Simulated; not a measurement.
A set of 12 reactions (group exchange), with CCSD(T)/CBS values in kJ/mol:

```
                                                               reaction      ΔE
                            `OP(O)[SeH]` + `BC=C` → `C=CB[SeH]` + `OPO`   -65.7
   `C[CH2][GaH][SeH]` + `CCOC(=O)CC` → `CCOC(=O)C(C)CC` + `[GaH2][SeH]`    26.1
                           `S[SiH](Cl)CCl` + CH₄ → `CCCl` + `S[SiH2]Cl`    40.1
                      `C=CCCCCCCCC` + `O=CO` → `C=CCC(=O)O` + `CCCCCCC`   -39.0
                              `OBN[SiH3]` + `CCC` → `CCCBO` + `N[SiH3]`   117.5
                            `C=CC=S` + `O[SiH3]` → `O[SiH2]C=S` + `C=C`    -2.6
            `CBC(C)=O` + `C=CB(C)[SiH3]` → `CBB(C)[SiH3]` + `C=CC(C)=O`    23.6
                `CC(=O)OBCl` + `CC[SiH2]N` → `N[SiH2]CBCl` + `COC(C)=O`   108.6
                            `CNB(C)O` + `CC(F)S` → `CB(O)S` + `CNC(C)F`    11.1
`C=C(F)[SiH2]Cl` + `CS[SiH](Cl)Cl` → `Cl[SiH2]S[SiH](Cl)Cl` + `C=C(C)F`  -100.7
                                    `C=CBI` + `BBCC` → `BBCBI` + `C=CC`   -15.5
           `BCC1CO1` + `[F][Zn][CH2]Cl` → `B[CH](Cl)[Zn][F]` + `CC1CO1`   -47.4
```

Computed with an electronic-structure code on PBE0-D4/def2-TZVP structures; ΔE is electronic, products minus reactants. CCSD(T)/CBS is the MP2 limit (def2-TZVPP, def2-QZVPP) plus CCSD(T) − MP2 in def2-TZVPP, frozen cores. This one scheme is used for every species. Functionals use def2-TZVPP. B3LYP here is the variant with VWN-RPA as its local correlation; programs differ in this. Elements past krypton have def2 core potentials. For Ga, I, Se outer-core shells are correlated without core-valence functions, which leaves a few kJ/mol of doubt a bond. Scalar relativity is left out up to krypton. One conformer a species, not always the lowest.

Question: Give the mean, mean absolute and largest difference (level minus CCSD(T)/CBS, kJ/mol) for: PBE-D4, PBE0-D4, B2PLYP, PBE, r2SCAN, B3LYP, HF/def2-TZVPP, MP2/def2-TZVPP, CCSD/def2-TZVPP, CCSD(T)/def2-TZVPP, MP2/def2-QZVPP, SCS-MP2/def2-QZVPP, MP2/CBS(def2), CCSD/CBS(def2). (Best estimate.)

Answer: The calculation gave: 
| level | mean | mean absolute | largest |
| --- | --- | --- | --- |
| PBE-D4 | -0.7 | 3.7 | -9.0 |
| PBE0-D4 | -1.5 | 3.2 | 7.2 |
| B2PLYP | 1.1 | 3.5 | -9.4 |
| PBE | -1.3 | 5.2 | -11.0 |
| r2SCAN | -1.3 | 4.4 | -10.5 |
| B3LYP | 1.3 | 5.8 | -17.7 |
| HF/def2-TZVPP | 0.7 | 10.0 | -27.1 |
| MP2/def2-TZVPP | 0.2 | 3.5 | 6.4 |
| CCSD/def2-TZVPP | -0.8 | 2.8 | -7.3 |
| CCSD(T)/def2-TZVPP | -0.7 | 2.2 | -6.7 |
| MP2/def2-QZVPP | 0.7 | 2.6 | -5.2 |
| SCS-MP2/def2-QZVPP | 1.1 | 2.1 | 4.9 |
| MP2/CBS(def2) | 1.0 | 2.5 | -5.9 |
| CCSD/CBS(def2) | 0.0 | 1.6 | 5.6 |

The largest T1 diagnostic in the set is 0.017, for `CBC(C)=O` (customary mark 0.02).

CCSD(T)/CBS is a level of theory with its own doubt, and the functionals carry their triple-zeta basis error, so these figures describe this set and don't rank the functionals.

Wall-clock times of runs on species here (5 to 30 atoms): PBE-D4/def2-TZVPP single point (48 runs), 0.3 to 13 s each on 2 to 5 threads, plus one NVIDIA H100 GPU for 5 of the runs; PBE0-D4/def2-TZVPP single point (48 runs), 0.25 to 12 s each on 2 to 5 threads, plus one NVIDIA H100 GPU for 5 of the runs; MP2/def2-QZVPP single point (42 runs), 4.3 to 46 s each on 2 to 5 threads, plus one NVIDIA H100 GPU for 6 of the runs; CCSD(T)/def2-QZVPP single point (4 runs), 4.8 s to 8 min each on 2 to 4 threads, plus one NVIDIA H100 GPU for one of the runs; CCSD(T)/def2-TZVPP single point (46 runs), 0.55 s to 17 min each on 2 to 5 threads, plus one NVIDIA H100 GPU for 6 of the runs; PBE0-D4/def2-TZVP vibrational analysis (32 runs), 1.7 s to 8.4 min each on 2 to 4 threads. They ran on various AMD EPYC, Arm Neoverse and Intel Xeon processors (where recorded). Some hosts and some GPUs were shared, and the program was a development build.
